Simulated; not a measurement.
The geometry has D2d symmetry (within 0.05 Å) and had no frequency check at the DFT level, so a distortion to lower symmetry isn't ruled out.

Species: Ge29H32(CH3)4 nanodot, groups spread as far apart as possible (charge 0, multiplicity 1).

Level of theory: PBE-D3(BJ)/def2-SVP. No frequencies were computed at this level.

Input:
```yaml
crystal:
  periodic: [false, false, false]
  atoms:
    - { symbol: Ge, position_ang: [-0.000312, 0.000543, -0.000239] }
    - { symbol: Ge, position_ang: [-1.473538, -1.470528, 1.448368] }
    - { symbol: Ge, position_ang: [-1.481586, 1.473012, -1.439254] }
    - { symbol: Ge, position_ang: [1.471395, -1.483048, -1.437573] }
    - { symbol: Ge, position_ang: [1.48339, 1.48123, 1.427933] }
    - { symbol: Ge, position_ang: [-2.907685, -2.912424, 0.006003] }
    - { symbol: Ge, position_ang: [-2.856454, -0.044455, -2.834247] }
    - { symbol: Ge, position_ang: [-2.836586, 0.047845, 2.853785] }
    - { symbol: Ge, position_ang: [-2.902544, 2.917069, 0.013815] }
    - { symbol: Ge, position_ang: [-0.046817, -2.847195, -2.842257] }
    - { symbol: Ge, position_ang: [0.042778, -2.827155, 2.861947] }
    - { symbol: Ge, position_ang: [0.027004, 2.825098, -2.865479] }
    - { symbol: Ge, position_ang: [-0.023038, 2.847058, 2.843844] }
    - { symbol: Ge, position_ang: [2.903208, -2.916685, 0.01466] }
    - { symbol: Ge, position_ang: [2.838208, 0.023382, -2.852143] }
    - { symbol: Ge, position_ang: [2.856049, -0.027971, 2.833899] }
    - { symbol: Ge, position_ang: [2.905423, 2.914156, -0.034822] }
    - { symbol: Ge, position_ang: [-4.241065, -1.540748, -1.51449] }
    - { symbol: Ge, position_ang: [-4.22745, 1.543661, 1.540204] }
    - { symbol: Ge, position_ang: [-1.533481, -4.238455, -1.51915] }
    - { symbol: Ge, position_ang: [-1.553564, -1.543904, -4.222193] }
    - { symbol: Ge, position_ang: [-1.523915, 1.546844, 4.233352] }
    - { symbol: Ge, position_ang: [-1.516784, 4.240371, 1.530912] }
    - { symbol: Ge, position_ang: [1.530871, -4.229937, 1.552275] }
    - { symbol: Ge, position_ang: [1.549258, -1.513965, 4.232818] }
    - { symbol: Ge, position_ang: [1.525874, 1.511029, -4.244119] }
    - { symbol: Ge, position_ang: [1.523927, 4.226748, -1.564978] }
    - { symbol: Ge, position_ang: [4.238579, -1.535342, 1.524826] }
    - { symbol: Ge, position_ang: [4.2302, 1.527853, -1.54975] }
    - { symbol: H, position_ang: [-3.780596, 0.791149, -3.739942] }
    - { symbol: H, position_ang: [-3.756215, -0.786829, 3.764832] }
    - { symbol: H, position_ang: [0.788303, -3.76996, -3.749751] }
    - { symbol: H, position_ang: [-0.793289, -3.741637, 3.776968] }
    - { symbol: H, position_ang: [-0.813423, 3.740632, -3.775419] }
    - { symbol: H, position_ang: [0.819139, 3.768461, 3.746174] }
    - { symbol: H, position_ang: [3.756804, -0.819362, -3.756807] }
    - { symbol: H, position_ang: [3.781009, 0.813257, 3.733519] }
    - { symbol: H, position_ang: [-4.962657, -2.480057, -2.475407] }
    - { symbol: H, position_ang: [-5.421912, -0.854815, -0.843997] }
    - { symbol: H, position_ang: [-5.40809, 0.854747, 0.872374] }
    - { symbol: H, position_ang: [-4.948896, 2.480824, 2.503186] }
    - { symbol: H, position_ang: [-2.474269, -4.965984, -2.474039] }
    - { symbol: H, position_ang: [-0.840884, -5.415215, -0.848295] }
    - { symbol: H, position_ang: [-2.507128, -2.501084, -4.923849] }
    - { symbol: H, position_ang: [-0.87754, -0.865244, -5.40057] }
    - { symbol: H, position_ang: [-2.473069, 2.506179, 4.938165] }
    - { symbol: H, position_ang: [-0.843505, 0.868923, 5.409603] }
    - { symbol: H, position_ang: [-2.45083, 4.968291, 2.492103] }
    - { symbol: H, position_ang: [-0.827309, 5.416554, 0.855845] }
    - { symbol: H, position_ang: [0.840895, -5.415806, 0.894921] }
    - { symbol: H, position_ang: [2.473047, -4.944278, 2.515809] }
    - { symbol: H, position_ang: [0.871898, -0.822968, 5.403238] }
    - { symbol: H, position_ang: [2.500514, -2.465286, 4.945346] }
    - { symbol: H, position_ang: [0.842781, 0.821776, -5.412224] }
    - { symbol: H, position_ang: [2.474379, 2.462679, -4.959985] }
    - { symbol: H, position_ang: [0.838866, 5.412736, -0.902697] }
    - { symbol: H, position_ang: [2.461487, 4.941009, -2.533076] }
    - { symbol: H, position_ang: [4.958765, -2.468538, 2.492759] }
    - { symbol: H, position_ang: [5.42066, -0.855662, 0.85022] }
    - { symbol: H, position_ang: [5.410263, 0.842706, -0.877055] }
    - { symbol: H, position_ang: [4.95256, 2.456449, -2.520334] }
    - { symbol: C, position_ang: [-4.041633, -4.050088, 1.184395] }
    - { symbol: H, position_ang: [-4.672432, -4.702148, 0.586926] }
    - { symbol: H, position_ang: [-4.676355, -3.426132, 1.808116] }
    - { symbol: H, position_ang: [-3.415448, -4.663354, 1.827071] }
    - { symbol: C, position_ang: [4.046538, 4.062742, 1.125886] }
    - { symbol: H, position_ang: [4.678176, 3.444753, 1.758585] }
    - { symbol: H, position_ang: [3.424258, 4.689153, 1.759605] }
    - { symbol: H, position_ang: [4.680623, 4.70226, 0.518383] }
    - { symbol: C, position_ang: [-4.043869, 4.058025, -1.15416] }
    - { symbol: H, position_ang: [-4.679221, 3.435872, -1.77902] }
    - { symbol: H, position_ang: [-3.42178, 4.676647, -1.795667] }
    - { symbol: H, position_ang: [-4.674228, 4.705018, -0.550708] }
    - { symbol: C, position_ang: [4.035886, -4.063512, -1.156029] }
    - { symbol: H, position_ang: [3.408994, -4.693698, -1.781452] }
    - { symbol: H, position_ang: [4.679433, -4.699137, -0.554406] }
    - { symbol: H, position_ang: [4.657758, -3.444136, -1.797085] }
basis:
  gaussian: { orbitals: def2-svp }
hamiltonian:
  xc: pbe
  dispersion: d3bj
relax:
  max_steps: 150
  f_tol: 0.02
scf:
  lower_state_search: "off"
```

Output:

```
Functional definition: PBE
these checks for a lower state are left out or cut short: stability, starts, cluster_reference, orbital_swaps, neighbouring_geometries, increment
13363 factors; their error is unknown
mean field evaluation 1: about -1643411.9182 eV, gradient 1.5e2 eV
mean field evaluation 2: about -1643308.1968 eV, gradient 2.4e2 eV
mean field evaluation 4: about -1643447.3897 eV, gradient 3.2e1 eV
mean field evaluation 8: about -1643450.6375 eV, gradient 2.0e0 eV
mean field evaluation 16: about -1643449.5689 eV, gradient 7.6e-2 eV
mean field evaluation 32: about -1643449.5689 eV, gradient 1.9e-6 eV
mean field -1643449.56887109 eV, -60395.6576858848 hartree, gradient 1.9e-6 eV, S^2 0.000000; 0 other end points of the search recorded, 0 dependent functions left out
reference -1643449.56898998 eV, -60395.6576902542 hartree; 498, 498 occupied and 706, 706 virtual orbitals, 13363 factors
relax step   1: F+E_penalty+E_count = -1643454.89470392 eV  Δ(F+E_penalty+E_count) = +0.000e0 eV  max|allowed force component| = 4.894e-1 eV/Å  Δτ_max = 0.0000 Å  (27 SCF iters, accepted)
these checks for a lower state are left out or cut short: stability, starts, cluster_reference, orbital_swaps, neighbouring_geometries, increment
13363 factors; their error is unknown
mean field -1643450.13428925 eV, -60395.6784646193 hartree, gradient 8.4e-6 eV, S^2 0.000000; 0 other end points of the search recorded, 0 dependent functions left out
reference -1643450.13440532 eV, -60395.6784688848 hartree; 498, 498 occupied and 706, 706 virtual orbitals, 13363 factors
relax step   2: F+E_penalty+E_count = -1643455.58500423 eV  Δ(F+E_penalty+E_count) = -6.903e-1 eV  max|allowed force component| = 2.232e-1 eV/Å  Δτ_max = 0.1930 Å  (21 SCF iters, accepted)
these checks for a lower state are left out or cut short: stability, starts, cluster_reference, orbital_swaps, neighbouring_geometries, increment
13363 factors; their error is unknown
mean field -1643450.30639368 eV, -60395.6847893404 hartree, gradient 2.9e-6 eV, S^2 0.000000; 0 other end points of the search recorded, 0 dependent functions left out
reference -1643450.30651014 eV, -60395.6847936199 hartree; 498, 498 occupied and 706, 706 virtual orbitals, 13363 factors
relax step   3: F+E_penalty+E_count = -1643455.72166290 eV  Δ(F+E_penalty+E_count) = -1.367e-1 eV  max|allowed force component| = 5.440e-2 eV/Å  Δτ_max = 0.0949 Å  (21 SCF iters, accepted)
these checks for a lower state are left out or cut short: stability, starts, cluster_reference, orbital_swaps, neighbouring_geometries, increment
13363 factors; their error is unknown
mean field -1643450.32030914 eV, -60395.6853007241 hartree, gradient 3.8e-6 eV, S^2 0.000000; 0 other end points of the search recorded, 0 dependent functions left out
reference -1643450.32042593 eV, -60395.6853050159 hartree; 498, 498 occupied and 706, 706 virtual orbitals, 13363 factors
relax step   4: F+E_penalty+E_count = -1643455.73136498 eV  Δ(F+E_penalty+E_count) = -9.702e-3 eV  max|allowed force component| = 2.286e-2 eV/Å  Δτ_max = 0.0371 Å  (22 SCF iters, accepted)
these checks for a lower state are left out or cut short: stability, starts, cluster_reference, orbital_swaps, neighbouring_geometries, increment
13363 factors; their error is unknown
mean field -1643450.31946140 eV, -60395.6852695699 hartree, gradient 3.7e-6 eV, S^2 0.000000; 0 other end points of the search recorded, 0 dependent functions left out
reference -1643450.31957817 eV, -60395.6852738612 hartree; 498, 498 occupied and 706, 706 virtual orbitals, 13363 factors
relax step   5: F+E_penalty+E_count = -1643455.73234534 eV  Δ(F+E_penalty+E_count) = -9.804e-4 eV  max|allowed force component| = 3.592e-3 eV/Å  Δτ_max = 0.0189 Å  (22 SCF iters, accepted)
Total energy: -1643455.73246211 eV, -60395.8841936772 hartree
Atom 0 at    -0.000075     0.000096    -0.000012 Å, force     0.000008    -0.000037     0.000002 eV/Å
Atom 1 at    -1.419697    -1.417252     1.419660 Å, force    -0.000303    -0.000133    -0.001848 eV/Å
Atom 2 at    -1.427350     1.418996    -1.410467 Å, force    -0.000213     0.000193     0.001925 eV/Å
Atom 3 at     1.417964    -1.429531    -1.408893 Å, force     0.000203    -0.000191     0.001787 eV/Å
Atom 4 at     1.428905     1.427922     1.399644 Å, force     0.000167     0.000240    -0.001889 eV/Å
Atom 5 at    -2.856218    -2.858543     0.034136 Å, force     0.000234     0.000209     0.000024 eV/Å
Atom 6 at    -2.845954    -0.018681    -2.816527 Å, force     0.000398    -0.002250    -0.001275 eV/Å
Atom 7 at    -2.827110     0.022072     2.835241 Å, force     0.000328     0.002223     0.001121 eV/Å
Atom 8 at    -2.852494     2.862220    -0.015207 Å, force     0.000127    -0.000406    -0.000150 eV/Å
Atom 9 at    -0.020591    -2.841368    -2.820841 Å, force    -0.002108     0.000023    -0.000874 eV/Å
Atom 10 at     0.017217    -2.820171     2.842135 Å, force     0.002123     0.000086     0.001078 eV/Å
Atom 11 at     0.001799     2.819642    -2.842958 Å, force     0.002195    -0.000046    -0.000976 eV/Å
Atom 12 at     0.001575     2.841349     2.821340 Å, force    -0.002182     0.000016     0.000886 eV/Å
Atom 13 at     2.852766    -2.862155    -0.012656 Å, force    -0.000039     0.000323     0.000135 eV/Å
Atom 14 at     2.827384    -0.002661    -2.835043 Å, force    -0.000268     0.002026    -0.001183 eV/Å
Atom 15 at     2.845728    -0.000846     2.816541 Å, force    -0.000443    -0.002147     0.001317 eV/Å
Atom 16 at     2.855803     2.858931    -0.006347 Å, force    -0.000053    -0.000418     0.000037 eV/Å
Atom 17 at    -4.250708    -1.532942    -1.491340 Å, force    -0.003183    -0.002821    -0.002071 eV/Å
Atom 18 at    -4.238718     1.536819     1.517937 Å, force    -0.003259     0.002901     0.002202 eV/Å
Atom 19 at    -1.530159    -4.249606    -1.494212 Å, force    -0.002997    -0.003258    -0.002148 eV/Å
Atom 20 at    -1.538992    -1.533605    -4.236912 Å, force    -0.000739    -0.000844    -0.003582 eV/Å
Atom 21 at    -1.509929     1.536119     4.247077 Å, force    -0.000670     0.000791     0.003592 eV/Å
Atom 22 at    -1.514962     4.251461     1.504758 Å, force    -0.003010     0.003304     0.002133 eV/Å
Atom 23 at     1.526481    -4.239964     1.527479 Å, force     0.002854    -0.003175     0.002130 eV/Å
Atom 24 at     1.536146    -1.502579     4.248489 Å, force     0.000820    -0.000810     0.003525 eV/Å
Atom 25 at     1.511093     1.501028    -4.258700 Å, force     0.000717     0.000823    -0.003577 eV/Å
Atom 26 at     1.520944     4.237827    -1.538071 Å, force     0.002972     0.003272    -0.002059 eV/Å
Atom 27 at     4.248774    -1.526616     1.502766 Å, force     0.003188    -0.002744     0.002164 eV/Å
Atom 28 at     4.240732     1.520421    -1.529242 Å, force     0.003201     0.002851    -0.002280 eV/Å
Atom 29 at    -3.751406     0.886949    -3.713868 Å, force    -0.000952     0.000586    -0.000306 eV/Å
Atom 30 at    -3.727886    -0.882447     3.738389 Å, force    -0.000965    -0.000622     0.000296 eV/Å
Atom 31 at     0.884406    -3.744796    -3.720858 Å, force     0.000622    -0.001015    -0.000177 eV/Å
Atom 32 at    -0.888859    -3.715761     3.748888 Å, force    -0.000559    -0.000945     0.000147 eV/Å
Atom 33 at    -0.909099     3.716097    -3.743991 Å, force    -0.000588     0.001019    -0.000141 eV/Å
Atom 34 at     0.913628     3.743546     3.715446 Å, force     0.000588     0.001010     0.000146 eV/Å
Atom 35 at     3.727182    -0.915153    -3.731136 Å, force     0.000864    -0.000584    -0.000267 eV/Å
Atom 36 at     3.752243     0.910473     3.707034 Å, force     0.000952     0.000590     0.000264 eV/Å
Atom 37 at    -4.930815    -2.524728    -2.487997 Å, force     0.001937     0.002439     0.001167 eV/Å
Atom 38 at    -5.386201    -0.776175    -0.746409 Å, force    -0.001319     0.001283     0.000916 eV/Å
Atom 39 at    -5.377717     0.779805     0.778617 Å, force    -0.001480    -0.001120    -0.000800 eV/Å
Atom 40 at    -4.914082     2.528368     2.518017 Å, force     0.002069    -0.002339    -0.001052 eV/Å
Atom 41 at    -2.522888    -4.931847    -2.488448 Å, force     0.002327     0.002095     0.001075 eV/Å
Atom 42 at    -0.769156    -5.383504    -0.751152 Å, force     0.001025    -0.001397     0.000883 eV/Å
Atom 43 at    -2.535724    -2.531125    -4.905075 Å, force     0.000908     0.000835     0.001721 eV/Å
Atom 44 at    -0.789674    -0.781665    -5.370690 Å, force     0.000474     0.000365    -0.000720 eV/Å
Atom 45 at    -2.501610     2.535361     4.920198 Å, force     0.000935    -0.000929    -0.001701 eV/Å
Atom 46 at    -0.755164     0.784014     5.377118 Å, force     0.000524    -0.000415     0.000699 eV/Å
Atom 47 at    -2.500530     4.934598     2.505490 Å, force     0.002336    -0.002094    -0.001153 eV/Å
Atom 48 at    -0.757699     5.384670     0.756840 Å, force     0.000999     0.001405    -0.000927 eV/Å
Atom 49 at     0.765740    -5.380727     0.794740 Å, force    -0.001155    -0.001257    -0.000990 eV/Å
Atom 50 at     2.519396    -4.912966     2.527834 Å, force    -0.002414     0.001941    -0.001189 eV/Å
Atom 51 at     0.786716    -0.740100     5.375138 Å, force    -0.000385     0.000299     0.000749 eV/Å
Atom 52 at     2.531121    -2.495523     4.925976 Å, force    -0.000792     0.000749    -0.001749 eV/Å
Atom 53 at     0.754696     0.739921    -5.381606 Å, force    -0.000463    -0.000336    -0.000744 eV/Å
Atom 54 at     2.503181     2.493481    -4.941158 Å, force    -0.000842    -0.000849     0.001753 eV/Å
Atom 55 at     0.766150     5.379273    -0.800256 Å, force    -0.001125     0.001327     0.000995 eV/Å
Atom 56 at     2.508142     4.909964    -2.544652 Å, force    -0.002443    -0.001955     0.001223 eV/Å
Atom 57 at     4.927746    -2.511700     2.506818 Å, force    -0.001923     0.002451    -0.001169 eV/Å
Atom 58 at     5.385138    -0.776546     0.752413 Å, force     0.001296     0.001266    -0.000924 eV/Å
Atom 59 at     5.378867     0.767589    -0.784349 Å, force     0.001455    -0.001119     0.000774 eV/Å
Atom 60 at     4.917204     2.503617    -2.536791 Å, force    -0.002089    -0.002345     0.001056 eV/Å
Atom 61 at    -3.978367    -3.984018     1.226663 Å, force     0.002987     0.003170     0.001184 eV/Å
Atom 62 at    -4.632240    -4.642077     0.622290 Å, force    -0.001540    -0.001323     0.000345 eV/Å
Atom 63 at    -4.606167    -3.335444     1.868131 Å, force    -0.000933     0.001527     0.002002 eV/Å
Atom 64 at    -3.327805    -4.607644     1.870203 Å, force     0.001458    -0.000987     0.001769 eV/Å
Atom 65 at     3.985373     3.994068     1.169907 Å, force    -0.002977    -0.003218     0.001251 eV/Å
Atom 66 at     4.616148     3.350760     1.813751 Å, force     0.001061    -0.001536     0.001968 eV/Å
Atom 67 at     3.338835     4.624016     1.811340 Å, force    -0.001433     0.000905     0.001871 eV/Å
Atom 68 at     4.636449     4.646118     0.556074 Å, force     0.001513     0.001355     0.000337 eV/Å
Atom 69 at    -3.981248     3.989589    -1.199684 Å, force     0.003059    -0.003231    -0.001290 eV/Å
Atom 70 at    -4.613387     3.342106    -1.837977 Å, force    -0.001052    -0.001575    -0.002049 eV/Å
Atom 71 at    -3.334283     4.613548    -1.846516 Å, force     0.001436     0.000935    -0.001901 eV/Å
Atom 72 at    -4.630976     4.647373    -0.590557 Å, force    -0.001515     0.001347    -0.000394 eV/Å
Atom 73 at     3.973459    -3.997721    -1.196959 Å, force    -0.002965     0.003080    -0.001133 eV/Å
Atom 74 at     3.322090    -4.627297    -1.833855 Å, force    -0.001447    -0.000885    -0.001863 eV/Å
Atom 75 at     4.628629    -4.650127    -0.587884 Å, force     0.001447    -0.001416    -0.000283 eV/Å
Atom 76 at     4.599895    -3.354597    -1.845218 Å, force     0.001015     0.001517    -0.001811 eV/Å
Dipole moment:    -0.000111     0.000218    -0.000050 e Å
Checks for a lower state left out: stability, starts, cluster_reference, orbital_swaps, neighbouring_geometries, increment
```

Cost: about 40 core-minutes (a rough figure).
